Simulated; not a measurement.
**A geometry optimisation of C2H5BeF with r2SCAN-D4/def2-SVP**

The starting geometry of this gas-phase singlet was optimised with GFN2-xTB.

```yaml
atoms:
  - { symbol: C, position_ang: [0.2175, -0.2438, -0.5626] }
  - { symbol: C, position_ang: [0.9100, 0.0277, -1.8677] }
  - { symbol: Be, position_ang: [1.4296, 0.8452, 0.0710] }
  - { symbol: F, position_ang: [1.9707, 0.9272, -1.5447] }
  - { symbol: H, position_ang: [2.0756, 1.5157, 0.9540] }
  - { symbol: H, position_ang: [-0.8350, 0.0247, -0.6332] }
  - { symbol: H, position_ang: [0.2345, -1.3101, -0.3436] }
  - { symbol: H, position_ang: [0.3159, 0.5602, -2.6129] }
  - { symbol: H, position_ang: [1.4069, -0.8297, -2.3261] }
```

Predict what becomes of its bonds when it is optimised with r2SCAN-D4/def2-SVP.

It loosens into C2H4 + BeFH, which stay close as a complex. Distances that change by over a tenth: C1–C2 (1.50 → 1.34 Å), Be3–F4 (1.71 → 1.42 Å). Contacts that open: C1–Be3 (1.75 → 2.33 Å), C2–F4 (1.43 → 2.79 Å).

The energy falls by 1.48 eV over 22 steps:

```
step  E − E(last) (eV)
   1             1.479
   3             1.240
   6             1.216
   8             1.169
  10             0.634
  13             0.077
  15             0.008
  17             0.003
  20             0.000
  22             0.000
```

Final geometry (Å):

```xyz
9

C     0.0447   -0.4168   -0.7264
C     0.5437   -0.2839   -1.9664
Be    1.8150    1.0550   -0.3391
F     2.6306    1.4858   -1.4220
H     1.5378    1.0978    0.9801
H    -0.7560    0.2301   -0.3520
H     0.3759   -1.2127   -0.0509
H     0.2002    0.5032   -2.6452
H     1.3337   -0.9413   -2.3438
```

No frequencies were run, so the end isn't proven a minimum. Run with an electronic-structure code, 53 s on 1 thread of Arm Neoverse V1, with other jobs on the host.
